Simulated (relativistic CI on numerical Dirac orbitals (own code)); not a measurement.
## Electric-dipole lines of No⁴⁵⁺

Computed by Dirac-Coulomb-Breit CI, separate exchange-only KLI orbitals for each configuration, QED by a radiative potential, unscaled Slater integrals (own radial code, finite nucleus).

Configurations in the expansion (outside the closed core [Ar] 3d10): 4s²4p⁶4d¹⁰4f¹¹, 4s²4p⁶4d⁹4f¹², 4s²4p⁶4d¹⁰4f¹⁰5s, 4s²4p⁶4d⁸4f¹³, 4s²4p⁶4d¹⁰4f⁹5s², 4s²4p⁶4d¹⁰4f¹⁰5p, 4s²4p⁵4d¹⁰4f¹², 4s²4p⁶4d¹⁰4f⁹5s5p, 4s²4p⁶4d¹⁰4f¹⁰5d, 4s²4p⁶4d⁹4f¹¹5s, 4s²4p⁶4d¹⁰4f⁹5p², 4s²4p⁴4d¹⁰4f¹³, 4s²4p⁶4d⁹4f¹⁰5s², 4s4p⁶4d¹⁰4f¹², 4s²4p⁵4d⁹4f¹³, 4s²4p⁶4d¹⁰4f¹⁰6s, 4p⁶4d¹⁰4f¹³, 4s4p⁶4d⁹4f¹³, 4s4p⁵4d¹⁰4f¹³, 4s4p⁶4d¹⁰4f¹¹5s, 4p⁶4d¹⁰4f¹²5s, 4p⁶4d¹⁰4f¹²5p. Levels of other configurations are missing.

```tsv
λ vac (Å)	Lower	Upper	A (s⁻¹)	E lower (eV)	E upper (eV)
26.432	4s²4p⁶4d¹⁰4f¹¹ ⁴I°15/2 [1]	4s²4p⁶4d⁹4f¹² ²I13/2 [306]	6.19e+11	0.000	469.077
27.561	4s²4p⁶4d¹⁰4f¹¹ ⁴I°15/2 [1]	4s²4p⁶4d⁹4f¹² ⁴H13/2 [262]	5.86e+12	0.000	449.851
27.630	4s²4p⁶4d¹⁰4f¹¹ ²H°11/2 [3]	4s²4p⁶4d⁹4f¹² ²G9/2 [280]	4.63e+12	7.208	455.933
27.669	4s²4p⁶4d¹⁰4f¹¹ ⁴I°13/2 [7]	4s²4p⁶4d⁹4f¹² ²I13/2 [306]	8.87e+11	20.978	469.077
27.821	4s²4p⁶4d¹⁰4f¹¹ ²H°9/2 [8]	4s²4p⁶4d⁹4f¹² ²G7/2 [319]	2.27e+12	25.791	471.437
27.931	4s²4p⁶4d¹⁰4f¹¹ ⁴G°11/2 [9]	4s²4p⁶4d⁹4f¹² ⁴F9/2 [318]	3.41e+12	27.169	471.067
27.952	4s²4p⁶4d¹⁰4f¹¹ ⁴G°9/2 [13]	4s²4p⁶4d⁹4f¹² ⁴F7/2 [333]	3.37e+12	30.804	474.362
27.954	4s²4p⁶4d¹⁰4f¹¹ ⁴I°13/2 [7]	4s²4p⁶4d⁹4f¹² ⁴H11/2 [297]	3.11e+12	20.978	464.507
27.970	4s²4p⁶4d¹⁰4f¹¹ ²G°9/2 [2]	4s²4p⁶4d⁹4f¹² ²F7/2 [253]	4.17e+12	5.098	448.369
27.985	4s²4p⁶4d¹⁰4f¹¹ ²F°7/2 [6]	4s²4p⁶4d⁹4f¹² ²D5/2 [288]	3.82e+12	18.190	461.234
28.042	4s²4p⁶4d¹⁰4f¹¹ ⁴F°7/2 [10]	4s²4p⁶4d⁹4f¹² ⁴F5/2 [309]	2.42e+12	27.622	469.756
28.076	4s²4p⁶4d¹⁰4f¹¹ ⁴D°7/2 [20]	4s²4p⁶4d⁹4f¹² ⁴P5/2 [343]	4.44e+12	36.417	478.024
28.152	4s²4p⁶4d¹⁰4f¹¹ ²K°15/2 [12]	4s²4p⁶4d⁹4f¹² ²I13/2 [306]	2.76e+12	28.665	469.077
28.193	4s²4p⁶4d¹⁰4f¹¹ ²D°5/2 [5]	4s²4p⁶4d⁹4f¹² ²P3/2 [275]	2.55e+12	14.735	454.505
28.258	4s²4p⁶4d¹⁰4f¹¹ ²I°13/2 [16]	4s²4p⁶4d⁹4f¹² ²I11/2 [326]	1.69e+12	34.022	472.775
28.379	4s²4p⁶4d¹⁰4f¹¹ ²G°9/2 [2]	4s²4p⁶4d⁹4f¹² ²G9/2 [244]	3.23e+12	5.098	441.989
28.524	4s²4p⁶4d¹⁰4f¹¹ ²L°17/2 [19]	4s²4p⁶4d⁹4f¹² ²K15/2 [314]	2.13e+12	36.021	470.686
28.804	4s²4p⁶4d¹⁰4f¹¹ ²H°11/2 [3]	4s²4p⁶4d⁹4f¹² ²H11/2 [235]	2.71e+12	7.208	437.655
28.891	4s²4p⁶4d¹⁰4f¹¹ ⁴I°15/2 [1]	4s²4p⁶4d⁹4f¹² ⁴I15/2 [216]	2.25e+12	0.000	429.146
29.115	4s²4p⁶4d¹⁰4f¹¹ ²I°13/2 [16]	4s²4p⁶4d⁹4f¹² ²I13/2 [287]	1.71e+12	34.022	459.859
```

Terms are leading LS components. Brackets give the number of a level in order of energy, since labels repeat. The list gives strong lines, with weight on those to low levels, without lines whose two gauges differ by over a factor of 2.5, among the lowest 400 of 9886 levels, so that lines to higher ones, which can be the strongest, are missing. Levels whose partners in the same complex of configurations lie outside the list can be far off, and so can their lines. Rates are taken at the computed energies, electric ones in the length gauge.

At this charge energies of transitions that change n are usually good to better than 1 %, and those within a shell (Δn = 0) to a few per cent.

LS names give the leading component of a level, which can be under half, so a name can repeat, a term be missing and a line seem to break the LS rules.

The calculation behind this took 20 s on one thread (processor not recorded).
